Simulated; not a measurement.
Q: Name a neutral molecule of C, O, Si and H with size of the dipole moment (ωB97M-V/def2-TZVPP) between 0.00 and 0.30 D and size of the dipole moment (PBE/def2-TZVPP) between 0.00 and 0.30 D (PBE0-D4/def2-TZVP geometry).

A: `CC(=O)O[Si](OC(C)=O)(OC(C)=O)OC(C)=O` (0.00 D, 0.00 D); `CO[Si](O)(O)O` (0.24 D, 0.25 D); `CO[Si](OC)(OC)OC` (0.00 D, 0.00 D). Other molecules can fit too; these were computed, each in one conformer that needn't be the lowest.

Wall-clock time of a run on species here: PBE0-D4/def2-TZVP vibrational analysis, 3.2 min. It ran on 4 threads of Arm Neoverse V2. Shared host; development build.
